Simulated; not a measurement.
A set of 12 reactions (ligand exchange), with CCSD(T)/CBS values in kJ/mol:

| reaction | ΔE |
| --- | --- |
| `C=[CH][SnH2][F]` + `N=C=O` → `O=C=[N][SnH2][F]` + `C=C` | -63.7 |
| `C[SiH2]C(Cl)Cl` + `NCF` → `C[SiH2]NCF` + `ClCCl` | -46.0 |
| `[F][Sc]([F])[O][SiH3]` + `O[CH2][ZnH]` → `[SiH3]O[CH2][ZnH]` + `[OH][Sc]([F])[F]` | 15.2 |
| `C/[C]([AlH2])=C\F` + `N=C(N)O` → `N/C(O)=[N]\[AlH2]` + `C/C=C\F` | -94.7 |
| `BC1(F)C=C1` + `CCN` → `BNCC` + `FC1C=C1` | -141.3 |
| `[OH][AlH][SH]` + `NCF` → `FC[NH][AlH][SH]` + H₂O | 47.8 |
| `CB([SiH3])CCl` + H₂S → `CB(S)CCl` + SiH₄ | -113.0 |
| `OB[NH][AlH2]` + `N[SiH3]` → `OBN[SiH3]` + `[NH2][AlH2]` | -17.0 |
| `[F][SnH2][O]C(F)(F)F` + HI → `[F][SnH2][I]` + `OC(F)(F)F` | -72.7 |
| `[GeH3][Br]` + `CNBF` → `C[N]([GeH3])BF` + HBr | 75.3 |
| `FC#C[SiH3]` + `ClC[TeH]` → `[SiH3][Te]CCl` + `C#CF` | -17.1 |
| `C[SiH2][AlH][O][SiH3]` + `BN` → `BN[SiH2]C` + `[AlH2][O][SiH3]` | -43.2 |

Computed with an electronic-structure code on PBE0-D4/def2-TZVP structures; ΔE is electronic, products minus reactants. CCSD(T)/CBS is the MP2 limit (def2-TZVPP, def2-QZVPP) plus CCSD(T) − MP2 in def2-TZVPP, frozen cores. This one scheme is used for every species. Double bonds are as drawn, so ΔE can hold a change between cis and trans. DFT in def2-TZVPP. B3LYP here is the variant with VWN-RPA as its local correlation; programs differ in this. Elements past krypton have def2 core potentials. For Br, Ge, I, Sc, Sn, Te outer-core shells are correlated without core-valence functions, which leaves a few kJ/mol of doubt a bond. Scalar relativity is left out up to krypton. One conformer a species, not always the lowest. Close contacts that the SMILES don't draw, and that count in the energies: Cl···B 2.32 Å in `CB([SiH3])CCl`.

**Question.** Give the mean, mean absolute and largest difference (level minus CCSD(T)/CBS, kJ/mol) for: PBE-D4, r2SCAN-D4, PBE0-D4, ωB97X-V, ωB97M-V, r2SCAN, B3LYP, HF/def2-TZVPP, CCSD/def2-TZVPP, HF/def2-QZVPP, MP2/def2-QZVPP, SCS-MP2/def2-QZVPP, HF/CBS(def2), CCSD/CBS(def2). (An estimate is asked.)

**Answer.** The program gave:
```csv
level,mean,mean absolute,largest
PBE-D4,4.4,5.4,23.9
r2SCAN-D4,2.0,2.9,8.4
PBE0-D4,2.3,4.6,16.9
ωB97X-V,1.2,2.7,6.6
ωB97M-V,0.6,2.6,6.4
r2SCAN,2.1,3.1,10.0
B3LYP,1.3,5.1,15.7
HF/def2-TZVPP,-2.6,10.9,23.8
CCSD/def2-TZVPP,0.3,2.8,8.5
HF/def2-QZVPP,-2.7,11.2,23.6
MP2/def2-QZVPP,-2.4,2.5,-9.2
SCS-MP2/def2-QZVPP,-1.7,3.3,-11.1
HF/CBS(def2),-2.8,11.2,23.6
CCSD/CBS(def2),-0.5,1.6,3.4
```

The largest T1 diagnostic in the set is 0.018, for `N=C=O` (customary mark 0.02).

CCSD(T)/CBS is a level of theory with its own doubt, and the functionals carry their triple-zeta basis error, so these figures describe this set and don't rank the functionals.

Wall times of runs on species here (2 to 14 atoms): PBE-D4/def2-TZVPP single point (47 runs), 0.2 to 7 s each on 2 to 4 threads; r2SCAN-D4/def2-TZVPP single point (47 runs), 0.45 to 13 s each on 2 to 4 threads; wB97X-V/def2-TZVPP single point (47 runs), 0.45 to 21 s each on 2 to 4 threads; CCSD(T)/def2-QZVPP single point (14 runs), 1.4 to 77 s each on 2 to 4 threads, plus one NVIDIA H100 GPU for 4 of the runs; PBE0-D4/def2-TZVP relaxation (47 runs), 0.6 s to 2.4 min each on 2 to 4 threads, plus one NVIDIA H100 GPU for one of the runs; PBE0-D4/def2-TZVP vibrational analysis (37 runs), 0.8 s to 3.8 min each on 2 to 4 threads. They ran on various AMD EPYC, Arm Neoverse and Intel Xeon processors (where recorded). Some hosts and some GPUs were shared with other jobs. The program was a development build.
